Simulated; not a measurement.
Program: an electronic-structure code.

input.yaml

```yaml
crystal:
  periodic: [false, false, false]
  atoms:
    - { symbol: Ge, position_ang: [-0.001033, -0.060543, -0.134254] }
    - { symbol: Cl, position_ang: [0.038184, -0.229961, 2.107704] }
    - { symbol: C, position_ang: [1.851157, 0.109581, -0.755122] }
    - { symbol: H, position_ang: [2.410718, -0.79199, -0.558911] }
    - { symbol: H, position_ang: [2.079422, 0.197754, -1.877488] }
    - { symbol: H, position_ang: [2.31134, 0.939131, -0.279944] }
    - { symbol: C, position_ang: [-1.00982, 1.713189, -0.334968] }
    - { symbol: H, position_ang: [-2.033136, 1.723863, 0.130777] }
    - { symbol: H, position_ang: [-0.383788, 2.419231, 0.171671] }
    - { symbol: H, position_ang: [-0.943683, 1.951566, -1.419696] }
    - { symbol: C, position_ang: [-0.825206, -1.652101, -0.749938] }
    - { symbol: H, position_ang: [-1.533998, -1.504209, -1.548925] }
    - { symbol: H, position_ang: [-0.119886, -2.431834, -0.890777] }
    - { symbol: H, position_ang: [-1.461157, -2.005292, 0.198616] }
basis:
  gaussian: { orbitals: def2-SVP }
hamiltonian:
  xc: hf
md:
  timestep: 0.5
  n_steps: 25
  ensemble: nvt_langevin
  initial_velocities: maxwell_boltzmann
  seed: 771522
  masses: [{ species: H, mass: 3.016 }]
```

Command:

```bash
$ dft run input.yaml --threads 2 --pin off --max-ram 3072MiB --backend cpu --events-out ev --progress --plain --runs-dir out
```

Problem. What does the program answer?

Solution. The program refused the input.

```
Error: invalid value for `md.temperature`: is required — the nvt_* ensembles, npt_langevin and the maxwell_boltzmann velocity draw need a target temperature in K
```

Run time: a run of the calculation behind this (14 atoms in its input) lasted 0.02 s of wall time on 2 threads of Intel Xeon 6975P-C (Granite Rapids). The host was shared, and the program was a development build.
